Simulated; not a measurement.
Input (CCSD(T)/STO-3G):

Input:
```yaml
crystal:
  periodic: [false, false, false]
  atoms:
    - {symbol: C, position_ang: [1.58093010, 0.04953942, -0.02995235]}
    - {symbol: C, position_ang: [0.13464178, 0.21458987, 0.11555594]}
    - {symbol: C, position_ang: [-1.00848071, 0.68539638, 0.42164528]}
    - {symbol: C, position_ang: [-1.20181285, -0.59983899, -0.29285054]}
    - {symbol: H, position_ang: [1.92310216, -0.86717315, 0.45622775]}
    - {symbol: H, position_ang: [1.86685404, -0.00290909, -1.08319088]}
    - {symbol: H, position_ang: [2.09874659, 0.89600882, 0.42635425]}
    - {symbol: H, position_ang: [-1.43097948, -1.51079291, 0.25645335]}
    - {symbol: H, position_ang: [-1.48939321, -0.61325378, -1.34223451]}
basis:
  gaussian:
    orbitals: STO-3G
magnetization: {spin_polarized: true, initial_magnetization: 1}
correlation: {method: ccsd_t, electrons: outside_noble_gas}
```

Output:

```
Functional definition: HF
integrals: 0.00 GiB planned
348 factors; integrals over basis functions are off by at most 3.7e-5 eV
mean field: 0.06 GiB planned
mean field evaluation 1: about -4142.8227 eV, gradient 1.5e1 eV
mean field evaluation 2: about -4142.9727 eV, gradient 1.5e1 eV
mean field evaluation 4: about -4144.8581 eV, gradient 2.5e0 eV
mean field evaluation 8: about -4145.1294 eV, gradient 8.5e-1 eV
mean field evaluation 16: about -4145.2839 eV, gradient 2.9e-6 eV
mean field evaluation 32: about -4142.5304 eV, gradient 4.0e-4 eV
mean field evaluation 64: about -4142.5304 eV, gradient 5.2e-4 eV
mean field evaluation 96: about -4133.2157 eV, gradient 3.7e0 eV
mean field evaluation 128: about -4142.4191 eV, gradient 2.1e0 eV
mean field evaluation 160: about -4140.0550 eV, gradient 3.4e-3 eV
mean field -4145.28390193 eV, -152.3363736217 hartree, gradient 2.9e-6 eV, S^2 1.039445; 3 other end points of the search recorded, 0 dependent functions left out
determinant -4145.28390193 eV, -152.3363736217 hartree, with singles and doubles -4152.62408072 eV, -152.6061202167 hartree
determinant -4142.53038589 eV, -152.2351837736 hartree, with singles and doubles -4149.10261591 eV, -152.4767087720 hartree
4 core orbitals not correlated
reference -4145.28390193 eV, -152.3363736217 hartree; 11, 10 occupied and 10, 11 virtual orbitals, 348 factors
second order -5.43300911 eV of doubles, -0.00000000 eV of singles
coupled cluster: 0.06 GiB planned
cycle   1  -7.34142962 eV  change   -1.3e-3 eV  update   2.5e-3
cycle   2  -7.34353855 eV  change   -2.1e-3 eV  update   1.9e-3
cycle   3  -7.34426765 eV  change   -7.3e-4 eV  update   7.4e-4
cycle   4  -7.34482851 eV  change   -5.6e-4 eV  update   3.8e-4
cycle   5  -7.34575290 eV  change   -9.2e-4 eV  update   1.5e-4
cycle   6  -7.34635457 eV  change   -6.0e-4 eV  update   6.8e-5
cycle   7  -7.34649972 eV  change   -1.5e-4 eV  update   2.9e-5
cycle   8  -7.34648011 eV  change    2.0e-5 eV  update   9.8e-6
coupled cluster: 0.06 GiB planned
perturbative correction -0.09708397 eV, -0.0035677701 hartree
Total energy: -4152.72746602 eV, -152.6099195564 hartree
```

It need not be the lowest isomer of its formula.

The determinant is spin-contaminated: <S^2> is 1.04 against 0.75 for a pure state.
